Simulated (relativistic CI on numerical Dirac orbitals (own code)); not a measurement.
Sensitivity of the levels of U LXXVI to α

Method of calculation: Dirac-Coulomb-Breit CI, separate exchange-only KLI orbitals for each configuration, derivatives by finite differences, unscaled Slater integrals, QED left out (own radial code, finite nucleus).

CI space (outside the closed core [Ne]): 3s2 3p5, 3s2 3p4 3d, 3s 3p6, 3s2 3p3 3d2, 3s 3p5 3d, 3p5 3d2, 3s 3p4 3d2, 3p6 3d. Levels of other configurations are missing.

With x = (α/α₀)² − 1 an excitation energy changes as ω = ω₀ + qx; K = 2q/ω₀ is the relative enhancement. Terms are leading LS components, so labels can repeat.

Lowest level 3s2 3p5 2P°_3/2.

```
              Level  ω₀ (cm⁻¹)   q (cm⁻¹)
  3s2 3p4 3d 2D_3/2    2568700     230100
  3s2 3p4 3d 4D_5/2    2642947     234300
  3s2 3p4 3d 4P_1/2    2651923     240000
  3s2 3p4 3d 2F_7/2    2662306     208200
  3s2 3p4 3d 2D_3/2    2895591     242300
  3s2 3p4 3d 2F_7/2    4326454  2.027e+06
  3s2 3p4 3d 4F_9/2    4346127  2.016e+06
  3s2 3p4 3d 2P_1/2    4445422  2.064e+06
  3s2 3p4 3d 2D_5/2    4667348  2.052e+06
  3s2 3p4 3d 2P_3/2    4748458  2.063e+06
  3s2 3p4 3d 2D_5/2    4797918  2.065e+06
3s2 3p3 3d2 4F°_3/2    5270878     477700
3s2 3p3 3d2 2F°_5/2    5342116     481800
```

At this charge energies of transitions that change n are usually good to better than 1 %, and those within a shell (Δn = 0) to a few per cent.

Which transition from the lowest level has the largest |K|?

3s2 3p4 3d 2F_7/2 at 4326454 cm⁻¹, K = 0.937.
